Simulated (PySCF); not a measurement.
Stepwise substitution at one centre (Sn SiH3-C2H5). Gas-phase values, no solvent. One relaxed conformer stands for each flexible species; it need not be the lowest. Strings in code marks are SMILES.

The four lowest singlet excitations (Tamm–Dancoff). Level of theory: M06-2X/def2-TZVP // PBE0-D3(BJ)/def2-SVP (PySCF). Excitations are Tamm–Dancoff values on a coarser integration grid. The basis has no diffuse functions, so Rydberg states are missing or too high.

```tsv
state	energy (eV)	wavelength (nm)	oscillator strength
S1	6.77	183	0.092
S2	6.77	183	0.092
S3	6.80	182	0.102
S4	7.02	177	0.000
```

Q: Which member gives these states?
(A) `C[CH2][Sn]([SiH3])([SiH3])[CH2]C` (C–C–Sn–Si torsion 63°, Si–Sn–C–C torsion -56°)
(B) `C[CH2][Sn]([CH2]C)([CH2]C)[CH2]C`
(C) `C[CH2][Sn]([SiH3])([SiH3])[SiH3]` (C–C–Sn–Si torsion 58°)

A: B, `C[CH2][Sn]([CH2]C)([CH2]C)[CH2]C`
